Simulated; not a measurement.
Reactions of `NC(O)N[SiH3]`.

Isolated molecules relaxed with PBE0-D4/def2-TZVP; ΔE leaves out vibrations. CBS: MP2 limit from def2 TZ/QZ plus the TZ coupled-cluster correction, frozen cores. This one scheme is used for every species. Double bonds are as drawn, so ΔE can hold a change between cis and trans. Functionals use def2-TZVPP. B3LYP here is the variant with VWN-RPA as its local correlation; programs differ in this. One conformer a species, not always the lowest.

| reaction | B3LYP-D4 (kJ/mol) |
| --- | --- |
| `NC(O)N[SiH3]` + `N=CS` → `[SiH3]/N=C\S` + `NC(N)O` | 5 |
| `NC(O)N[SiH3]` + `CN[SiH2]Cl` → `CN([SiH3])[SiH2]Cl` + `NC(N)O` | -3 |
| `NC(O)N[SiH3]` + `CCSS` → `CCSS[SiH3]` + `NC(N)O` | -10 |
| `NC(O)N[SiH3]` + `C#C` → `C#C[SiH3]` + `NC(N)O` | 10 |
| `NC(O)N[SiH3]` + `N=C(O)CO` → `OC/C(O)=N\[SiH3]` + `NC(N)O` | -5 |
| `NC(O)N[SiH3]` + `B[SiH2]F` → `F[SiH2]B[SiH3]` + `NC(N)O` | 54 |
| `NC(O)N[SiH3]` + `SS` → `NC(O)SS` + `N[SiH3]` | -17 |

(1) Give the CCSD(T)/CBS values in the same order. (Best estimate.)

Largest T1 diagnostic: 0.015, for `[SiH3]/N=C\S`.

## Answers

(1) The calculation gave: 9, -6, -13, 10, -2, 54, -17 kJ/mol.

Wall times of runs on species here: PBE0-D4/def2-TZVP vibrational analysis (14 runs), 6 s to 9.5 min each. They ran on 2 to 4 threads of various AMD EPYC, Arm Neoverse and Intel Xeon processors (where recorded). Some shared hosts; development build.
